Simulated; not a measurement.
The aim was a calculation of Cl$_{2}$Ga, charge +1, singlet, geometry from GFN2-xTB (such geometries of metal compounds can be far from the true shape) with BLYP/pcseg-1.

Here is a job for the program.
Input:
```yaml
crystal:
  atoms:
    - {symbol: Ga, position_ang: [0.00000000, 0.00000000, 0.00000000]}
    - {symbol: Cl, position_ang: [0.00000000, 0.00000000, 2.07019474]}
    - {symbol: Cl, position_ang: [-0.00000000, -0.00000000, -2.07019474]}
basis:
  gaussian:
    orbitals: pcseg-1.json
hamiltonian:
  xc: blyp
total_charge: 1
```
The basis file holds pcseg-1 in the JSON format of the Basis Set Exchange.

What the program printed (banner, timings and long lists left out):

```
Error: YAML parse error: error: line 2 column 3: crystal: missing field `lattice` (a structure is typed as `lattice` and `atoms`, a molecule's as `atoms` in Å alone, or read from a run's directory, `checkpoint`)
 --> <input>:2:3
  |
1 | crystal:
2 |   atoms:
  |   ^ crystal: missing field `lattice` (a structure is typed as `lattice` and `atoms`, a molecule's as `atoms` in Å alone, or read from a run's directory, `checkpoint`)
3 |     - {symbol: Ga, position_ang: [0.00000000, 0.00000000, 0.0000000…
4 |     - {symbol: Cl, position_ang: [0.00000000, 0.00000000, 2.0701947…
  |
```

Question: Diagnose this run.

Answer: periodic was left out. The program stops before any SCF cycle: `Error: YAML parse error: error: line 2 column 3: crystal: missing field 'lattice' (a structure is typed as 'lattice' and 'atoms', a molecule's as 'atoms' in Å alone, or read from a run's directory, 'checkpoint')`. Mend: periodic: [false, false, false].
```diff
 crystal:
+  periodic: [false, false, false]
   atoms:
```
The mended run converges to -2844.87355 Eh.
